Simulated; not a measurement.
Results of a calculation; reference values are marked as such.
Problem. At V, 81 electrons, occupied as [Xe] 4f14 5d10 6p3 (not the ground configuration). Level of theory: Dirac Kohn-Sham, PBE, spin-unpolarised, spherical densities, point nucleus; open shells are shared between the two j in proportion to 2j + 1 (a radial shooting solver on a logarithmic mesh with Libxc functionals). Some entries of the table are withheld. Estimate them.

| orbital | occ. | eigenvalue (Ry) | r(max) (bohr) | <r^2> (bohr^2) |
|---|---|---|---|---|
| 1s1/2 | 2 | -7041.534 | 0.009289 | (1) |
| 2s1/2 | 2 | -1278.065 | 0.05453 | 0.004850 |
| 2p1/2 | 2 | -1228.939 | (2) | 0.003395 |
| 2p3/2 | 4 | -1037.783 | (3) | 0.004571 |
| 3s1/2 | 2 | -314.3298 | 0.1535 | 0.03139 |
| 3p1/2 | 2 | (4) | 0.1428 | 0.02843 |
| 3p3/2 | 4 | (5) | 0.1590 | 0.03470 |
| 3d3/2 | 4 | -213.0384 | 0.1231 | 0.02633 |
| 3d5/2 | 6 | -203.9802 | 0.1275 | 0.02801 |
| 4s1/2 | 2 | -76.60438 | 0.3439 | 0.1489 |
| 4p1/2 | 2 | -66.87691 | 0.3409 | 0.1503 |
| 4p3/2 | 4 | -56.11376 | 0.3733 | 0.1802 |
| 4d3/2 | 4 | -40.38251 | 0.3632 | 0.1846 |
| 4d5/2 | 6 | -38.37598 | 0.3729 | 0.1947 |
| 4f5/2 | 6 | -17.87887 | 0.3254 | 0.2042 |
| 4f7/2 | 8 | -17.40130 | 0.3298 | 0.2100 |
| 5s1/2 | 2 | -17.00717 | 0.7369 | 0.6959 |
| 5p1/2 | 2 | -13.53203 | 0.7674 | 0.7811 |
| 5p3/2 | 4 | -11.33156 | 0.8416 | 0.9462 |
| 5d3/2 | 4 | -6.36844 | (6) | 1.341 |
| 5d5/2 | 6 | -6.07170 | (7) | 1.424 |
| 6p1/2 | 1 | -3.47068 | 1.832 | 4.517 |
| 6p3/2 | 2 | -3.11486 | 2.014 | 5.388 |

Solution. 
(1) 1s1/2 <r^2> (bohr^2): 0.0003248
(2) 2p1/2 r(max) (bohr): 0.03964
(3) 2p3/2 r(max) (bohr): 0.04771
(4) 3p1/2 eigenvalue (Ry): -292.1390
(5) 3p3/2 eigenvalue (Ry): -249.0443
(6) 5d3/2 r(max) (bohr): 0.9468
(7) 5d5/2 r(max) (bohr): 0.9739

Time and hardware: the calculation behind this took 0.2 s on one thread (processor not recorded).
